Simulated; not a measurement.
Fr20+, 67 electrons, occupied as [Kr] 4d10 4f14 5s2 5p5. All-electron calculation, scalar-relativistic Kohn-Sham, PBE, spin-unpolarised, spherical densities, point nucleus. Program: a radial shooting solver on a logarithmic mesh with Libxc functionals.

Normalised radial functions P(r) = r R(r), r in bohr:

| r | 4p | 4d |
|---|---|---|
| 0.0007532 | 0.0055 | 0.0000 |
| 0.001124 | 0.0105 | 0.0001 |
| 0.001663 | 0.0197 | 0.0002 |
| 0.002481 | 0.0375 | 0.0005 |
| 0.003672 | 0.0697 | 0.0014 |
| 0.005477 | 0.1289 | 0.0039 |
| 0.008106 | 0.2282 | 0.0110 |
| 0.01209 | 0.3867 | 0.0305 |
| 0.01804 | 0.5959 | 0.0807 |
| 0.0267 | 0.7752 | 0.1953 |
| 0.03983 | 0.7308 | 0.4292 |
| 0.05895 | 0.2123 | 0.7803 |
| 0.08794 | -0.7169 | 1.0727 |
| 0.1301 | -1.1150 | 0.8143 |
| 0.1942 | 0.0221 | -0.3425 |
| 0.2896 | 1.6724 | -1.6083 |
| 0.4286 | 1.6875 | -1.6478 |
| 0.6395 | 0.6131 | -0.7344 |
| 0.9464 | 0.0762 | -0.1319 |
| 1.412 | 0.0020 | -0.0062 |
| 2.089 | 0.0000 | 0.0000 |

4p: eigenvalue -1279.2 eV, 2 radial nodes at r = 0.0651, 0.193 bohr, <r> = 0.373 bohr, 90 % of the charge inside 0.539 bohr. 4d: eigenvalue -991.56 eV, 1 radial node at r = 0.176 bohr, <r> = 0.388 bohr, 90 % of the charge inside 0.574 bohr.

The run behind this needed 0.16 s of wall time on one thread (processor not recorded).
